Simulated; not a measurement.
`C[Se]CF` + `[AlH2]/[N]=C\[SiH3]` → `FC[Se][AlH2]` + `C/N=C\[SiH3]`  (redistribution)

Program: an electronic-structure code. Geometries: PBE0-D4/def2-TZVP. ΔE: electronic, gas phase. CCSD(T)/CBS is the MP2 limit (def2-TZVPP, def2-QZVPP) plus CCSD(T) − MP2 in def2-TZVPP, frozen cores. Double bonds are as drawn, so ΔE can hold a change between cis and trans. DFT in def2-TZVPP. B3LYP here is the variant with VWN-RPA as its local correlation; programs differ in this. For Se outer-core shells are correlated without core-valence functions, which leaves a few kJ/mol of doubt a bond. Scalar relativity is left out up to krypton. One conformer a species, not always the lowest. Close contacts that the SMILES don't draw, and that count in the energies: Al···F 2.01 Å in `FC[Se][AlH2]`.

`C[Se]CF`:

```xyz
9

C    -0.873    0.261    1.135
Se   -0.917   -0.785   -0.501
C     0.812   -0.250   -1.169
F     1.854   -0.814   -0.471
H    -1.805    0.059    1.663
H    -0.810    1.323    0.904
H    -0.033   -0.052    1.752
H     0.908    0.835   -1.104
H     0.864   -0.577   -2.209
```

`[AlH2]/[N]=C\[SiH3]`:

Cartesian coordinates in Å:
```
Al 0.503 2.393 -0.252
N -0.148 0.787 -0.498
C -0.578 -0.379 -0.621
Si -0.096 -1.791 0.561
H 1.861 2.733 -0.983
H -0.330 3.370 0.667
H -1.272 -0.626 -1.447
H -1.322 -2.340 1.202
H 0.547 -2.887 -0.214
H 0.835 -1.259 1.585
```

`FC[Se][AlH2]`:

```xyz
8

F     0.876   -0.597   -0.029
C     0.107   -0.304   -1.241
Se   -1.563    0.481   -0.649
Al   -0.218    0.374    1.343
H     0.741    0.376   -1.804
H    -0.016   -1.265   -1.732
H     0.694    1.625    1.672
H    -0.619   -0.690    2.440
```

`C/N=C\[SiH3]`:

Cartesian coordinates in Å:
```
C -0.478 -1.539 -0.370
N 0.783 -0.961 -0.741
C 1.048 0.230 -0.406
Si -0.033 1.453 0.577
H -1.001 -1.858 -1.276
H -0.293 -2.441 0.221
H -1.141 -0.873 0.203
H 2.029 0.601 -0.724
H -0.336 0.940 1.941
H -1.317 1.731 -0.121
H 0.738 2.716 0.695
```

CCSD(T)/CBS gives -6.4 kcal/mol.

Q: Another level gave -3.6 kcal/mol. Which?
A. SCS-MP2/def2-TZVPP
B. PBE/def2-TZVPP
C. ωB97M-V/def2-TZVPP
D. B3LYP/def2-TZVPP

A: B. PBE -3.6, SCS-MP2/def2-TZVPP -4.7, ωB97M-V -6.0, B3LYP -1.7 kcal/mol.

Largest T1 diagnostic among the species: 0.015.

From PBE to PBE0 (25 % exact exchange), in def2-TZVPP and without D4, ΔE moves by −1.6 kcal/mol. The D4 term adds −0.8 kcal/mol with B3LYP and −0.4 kcal/mol with PBE0; it sums over pairs of atoms, weighted by their polarisabilities, and B3LYP, whose exchange is more repulsive, gets the larger term. In def2-TZVPP, CCSD(T) changes the Hartree–Fock value by −1.9 kcal/mol (the triples alone add −0.4 kcal/mol) and MP2 changes it by −1.5 kcal/mol.

CCSD(T)/CBS has its own doubt, a few kJ/mol and more with outer-core shells, so smaller differences from it don't rank the levels.

Wall times of runs on species here (8 to 11 atoms): PBE0-D4/def2-TZVPP single point (4 runs), 2.5 to 4.2 s each; B97M-V/def2-TZVPP single point (3 runs), 9 to 15 s each; wB97M-V/def2-TZVPP single point (4 runs), 9.5 to 17 s each; PBE0-D4/def2-TZVP relaxation (4 runs), 24 s to 1.7 min each; CCSD(T)/def2-TZVPP single point (4 runs), 84 s to 8.3 min each; PBE0-D4/def2-TZVP vibrational analysis (3 runs), 1.8 to 3.1 min each. They ran on 2 to 4 threads of Arm Neoverse V1. The hosts were shared with other jobs. The program was a development build.
